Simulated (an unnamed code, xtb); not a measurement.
# Ranking isomers of C4H8Ge

12 gas-phase structures of C4H8Ge, from a drawn sample of its isomers (lower ones may exist). Each was relaxed with GFN2-xTB; where two conformers were screened, the lower at r2SCAN-D4/def2-SVP is listed:

A. `C#C[CH2][GeH2][CH3]`, a singlet
B. `[GeH3][C@@H]1C=CC1`, a singlet
C. `C=C=[C](C)[GeH3]`, a singlet
D. `C#C[C@H](C)[GeH3]`, a singlet
E. `[GeH3][C]1=CCC1`, a singlet
F. `C=C/C=[CH]/[GeH3]`, a singlet
G. `C#CC[CH2][GeH3]`, a singlet
H. `C#[C][GeH]([CH3])[CH3]`, a singlet
I. `C=C[C](=C)[GeH3]`, a singlet
J. `CCC#[C][GeH3]`, a singlet
K. `C=C/C=[CH]\[GeH3]`, a singlet
L. `C1=[CH][GeH2][CH2]C1`, a singlet

**Question.** Make a reasoned guess at their ranking by r2SCAN-D4/def2-SVP single-point energy.

**Answer.** Calculated order at r2SCAN-D4/def2-SVP: L (0.0), F (19.4), K (20.6), I (21.0), H (22.2), J (28.0), C (28.6), E (28.9), A (29.7), B (30.4), D (37.7), G (39.1) kcal/mol. Less than 1 kcal/mol parts K and I; J and C; C and E; E and A; A and B, so the order within those pairs means little.

Energies above the lowest of each column, in kcal/mol; the last columns are at B3LYP-D3(BJ)/def2-SVP geometries and were run for some of them only (a dash: not run or not comparable):

```
structure  GFN2-xTB  HF/STO-3G  r2SCAN-D4/def2-SVP  B3LYP-D3(BJ)/def2-SVP  CCSD(T)/def2-SVP + ΔMP2/def2-TZVPP
        L       0.0        0.0                 0.0                    0.0                                 0.0
        F      15.9       44.0                19.4                   15.7                                18.2
        K      16.0       45.8                20.6                      –                                   –
        I      17.2       47.5                21.0                      –                                   –
        H      28.2       21.3                22.2                      –                                   –
        J      14.6       27.0                28.0                      –                                   –
        C      21.8       51.3                28.6                      –                                   –
        E      12.6       29.5                28.9                      –                                   –
        A      25.1       37.1                29.7                      –                                   –
        B      13.9       36.1                30.4                      –                                   –
        D      23.4       45.7                37.7                      –                                   –
        G      23.2       45.5                39.1                      –                                   –
```

Every level run on L puts it lowest or level with the lowest. Some further structures that were screened fall inside this span and aren't listed. Flexible structures stand in one conformer each, not always the lowest. Frequencies (GFN2-xTB) were run for F, L alone. ΔMP2 is the change of the MP2 energy from the smaller to the larger basis.

Over these structures GFN2-xTB departs from r2SCAN-D4/def2-SVP by 6.2 kcal/mol on average once a common shift is removed. The r2SCAN-D4/def2-SVP energy: about 2.1 s on a shared host (unnamed code).

Hardware used for the timed runs behind this: 2 threads of Intel Xeon at 2.7 GHz. The machines were shared, and the unnamed code was a development build.
